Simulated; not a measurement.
A geometry optimisation was started from the structure below. BHN (intended: SMILES [B]=N), every atom displaced at random, sigma 0.10 A.

```xyz
3

B      1.1919    -0.1217     0.0825
N     -0.2422    -0.0062    -0.0498
H     -0.9497     0.1279    -0.0327
```
Charge 0, spin multiplicity 2.

Task: Does this structure survive relaxation with frozen-core CCSD(T)/def2-TZVP, unrestricted, and what comes out?

Result: After 6 energy evaluations the energy has fallen by 113.2 kcal/mol and the intended bonds are there. The end point (C∞v): minimum.

Final geometry:
Bonds (Å): B1–N2 1.243, N2–H3 0.996; angles (°): B1–N2–H3 180.0.

At the end point <S²> of the reference = 0.84. Bonds are judged by distance (1.2 times the sum of covalent radii, 1.32 for bridging hydrogen, 1.5 where pieces are held stiffly; atoms across a flat four-ring of two O, N, S or halogen bridges, and doubly bridged s-block atoms, are not joined).
